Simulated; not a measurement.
A set of 12 reactions (redistribution), with CCSD(T)/CBS values in kJ/mol:

```
                                                                           reaction      ΔE
               `[CH3][GaH][F]` + `CBB(C)[SiH3]` → `C[BH][GaH][CH3]` + `CB(F)[SiH3]`   -20.8
  `B[CH2][Ga]([CH3])[F]` + `CC[SiH2][SiH3]` → `[CH3][Ga]([F])[SiH3]` + `BC[SiH2]CC`    -4.4
       `C[Si](O)(Cl)Br` + `BN([SiH3])[SiH3]` → `C[SiH](O)Br` + `BN([SiH3])[SiH2]Cl`     2.5
          `FCS[SiH2]Cl` + `[CH3][AlH][SnH3]` → `[CH3][AlH][SiH2]Cl` + `FC[S][SnH3]`    43.8
                 `C[S][SnH2][Cl]` + `C=C[SiH2]S` → `C=[CH][SnH2][Cl]` + `CS[SiH2]S`    15.4
`[NH2][GaH][SiH2][SiH3]` + `C[CH2][GeH]` → `[SiH3][SiH2][GaH2]` + `C[CH2][Ge][NH2]`   -24.1
               `[NH2][AlH][CH]1CC1` + `BS[SiH3]` → `B[S][AlH][NH2]` + `[SiH3]C1CC1`   -54.1
                        `BC([SiH3])BCl` + `C#C[SeH]` → `ClB[SeH]` + `BC([SiH3])C#C`   -60.3
                   `C[O][GeH]` + `C=C=C([SiH3])Cl` → `C[O][Ge][Cl]` + `C=C=C[SiH3]`  -219.7
    `[SH][InH2]` + `[CH3][GeH]([SiH3])[Cl]` → `[CH3][InH][SH]` + `[SiH3][GeH2][Cl]`     9.8
                  `OCN[SiH3]` + `N[SiH2]S[SiH2]N` → `N[SiH2]NCO` + `N[SiH2]S[SiH3]`    -2.9
`[SiH3][Si]1(Cl)CN1` + `C[SiH](O)[GaH2]` → `O[SiH]([SiH3])[GaH2]` + `C[Si]1(Cl)CN1`    -2.5
```

Isolated molecules relaxed with PBE0-D4/def2-TZVP; ΔE leaves out vibrations. CCSD(T)/CBS adds triple-zeta CCSD(T) − MP2 to the extrapolated MP2 energy (def2 sets, frozen cores). DFT in def2-TZVPP. Elements past krypton have def2 core potentials. For Br, Ga, Ge, In, Se, Sn outer-core shells are correlated without core-valence functions, which leaves a few kJ/mol of doubt a bond. Scalar relativity is left out up to krypton. Each species was taken in one conformer, which may not be the lowest.

Give the mean, mean absolute and largest difference (level minus CCSD(T)/CBS, kJ/mol) for: PBE-D4, PBE0-D4, ωB97M-V, B2PLYP, PBE, r2SCAN, MP2/def2-TZVPP, CCSD/def2-TZVPP, CCSD(T)/def2-TZVPP, HF/def2-QZVPP, MP2/def2-QZVPP, SCS-MP2/def2-QZVPP, MP2/CBS(def2), CCSD/CBS(def2). (Estimate.)

The program gave:
| level | mean | mean absolute | largest |
| --- | --- | --- | --- |
| PBE-D4 | 1.4 | 3.3 | 8.2 |
| PBE0-D4 | 0.7 | 2.1 | -5.3 |
| ωB97M-V | 0.4 | 2.7 | -7.3 |
| B2PLYP | -0.2 | 1.5 | -3.9 |
| PBE | 0.7 | 2.4 | -6.5 |
| r2SCAN | 0.3 | 3.1 | 9.1 |
| MP2/def2-TZVPP | 0.8 | 2.4 | 6.3 |
| CCSD/def2-TZVPP | 0.2 | 1.2 | 3.4 |
| CCSD(T)/def2-TZVPP | 0.7 | 1.6 | 5.4 |
| HF/def2-QZVPP | -2.5 | 4.9 | -9.7 |
| MP2/def2-QZVPP | 0.3 | 2.2 | 6.0 |
| SCS-MP2/def2-QZVPP | 0.4 | 1.2 | 4.1 |
| MP2/CBS(def2) | 0.0 | 2.2 | -6.4 |
| CCSD/CBS(def2) | -0.5 | 1.0 | -2.0 |

The largest T1 diagnostic in the set is 0.016, for `C[O][GeH]` (customary mark 0.02).

CCSD(T)/CBS is a level of theory with its own doubt, and the functionals carry their triple-zeta basis error, so these figures describe this set and don't rank the functionals.

Wall-clock times of runs on species here (5 to 16 atoms): PBE-D4/def2-TZVPP single point (48 runs), 0.7 to 7 s each on 2 to 4 threads, plus one NVIDIA H100 GPU for one of the runs; CCSD(T)/def2-QZVPP single point (2 runs), 2.8 to 18 s each on one NVIDIA H100 GPU, with 2 threads; B97M-V/def2-TZVPP single point (33 runs), 1.9 to 20 s each on 2 to 4 threads; MP2/def2-QZVPP single point (46 runs), 6 to 59 s each on 2 to 4 threads, plus one NVIDIA H100 GPU for 2 of the runs; PBE0-D4/def2-TZVP relaxation (48 runs), 7 s to 7.7 min each on 2 to 4 threads, plus one NVIDIA H100 GPU for 2 of the runs; PBE0-D4/def2-TZVP vibrational analysis (33 runs), 27 s to 5.9 min each on 2 to 4 threads. They ran on various AMD EPYC, Arm Neoverse and Intel Xeon processors (where recorded). Some hosts and some GPUs were shared with other jobs. The program was a development build.
